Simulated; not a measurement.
The numbers below are computed, except where a source is named.
All-electron atom: Fm XXXII in [Xe] 4f14 5d1.

Level of theory: Dirac Kohn-Sham, PBE, spin-unpolarised, spherical densities, point nucleus; open shells are shared between the two j in proportion to 2j + 1 (a radial shooting solver on a logarithmic mesh with Libxc functionals).

Energy parts (hartree):
part                       energy
total                 -34510.9240
kinetic                44885.4528
electron-nucleus      -89127.4885
Hartree                10254.9631
exchange-correlation    -523.8514

Orbitals (lengths in bohr, moments of r in powers of bohr; r(90%) holds 90 % of the orbital's charge):
\begin{tabular}{lrrrrrr}
orbital & occ. & eigenvalue (hartree) & <r> & r(90%) & <r^2> & <1/r> \\ \hline
1s1/2 & 2 & -5273.251 & 0.01196 & 0.0224 & 0.0002039 & 145.0 \\
2s1/2 & 2 & -1044.788 & 0.04935 & 0.0787 & 0.002963 & 37.36 \\
2p1/2 & 2 & -1010.569 & 0.03948 & 0.0677 & 0.002002 & 37.16 \\
2p3/2 & 4 & -795.3161 & 0.05088 & 0.0828 & 0.003159 & 25.12 \\
3s1/2 & 2 & -295.1187 & 0.1291 & 0.191 & 0.01924 & 13.43 \\
3p1/2 & 2 & -279.7339 & 0.1207 & 0.183 & 0.01714 & 13.29 \\
3p3/2 & 4 & -228.9201 & 0.1410 & 0.211 & 0.02314 & 10.09 \\
3d3/2 & 4 & -205.7189 & 0.1209 & 0.188 & 0.01716 & 9.991 \\
3d5/2 & 6 & -195.9628 & 0.1267 & 0.196 & 0.01872 & 9.411 \\
4s1/2 & 2 & -102.1768 & 0.2771 & 0.397 & 0.08686 & 5.786 \\
4p1/2 & 2 & -95.09794 & 0.2741 & 0.397 & 0.08566 & 5.664 \\
4p3/2 & 4 & -81.08532 & 0.3118 & 0.449 & 0.1104 & 4.572 \\
4d3/2 & 4 & -70.19147 & 0.3044 & 0.449 & 0.1066 & 4.408 \\
4d5/2 & 6 & -67.68034 & 0.3150 & 0.463 & 0.1139 & 4.204 \\
4f5/2 & 6 & -53.38370 & 0.2951 & 0.451 & 0.1006 & 3.982 \\
4f7/2 & 8 & -52.67100 & 0.3000 & 0.457 & 0.1038 & 3.907 \\
5s1/2 & 2 & -46.19007 & 0.5368 & 0.750 & 0.3213 & 2.787 \\
5p1/2 & 2 & -43.12266 & 0.5466 & 0.768 & 0.3343 & 2.695 \\
5p3/2 & 4 & -38.77081 & 0.6048 & 0.846 & 0.4087 & 2.311 \\
5d3/2 & 0.4 & -34.11360 & 0.6267 & 0.887 & 0.4417 & 2.175 \\
5d5/2 & 0.6 & -33.34301 & 0.6419 & 0.907 & 0.4632 & 2.107 \\
\end{tabular}

The highest occupied level is 5d5/2 at -907.31 eV. The density falls to 0.001 e/bohr^3 at r = 1.40 bohr.

Cost: the run behind this took 0.17 s of wall time on one thread (processor not recorded).
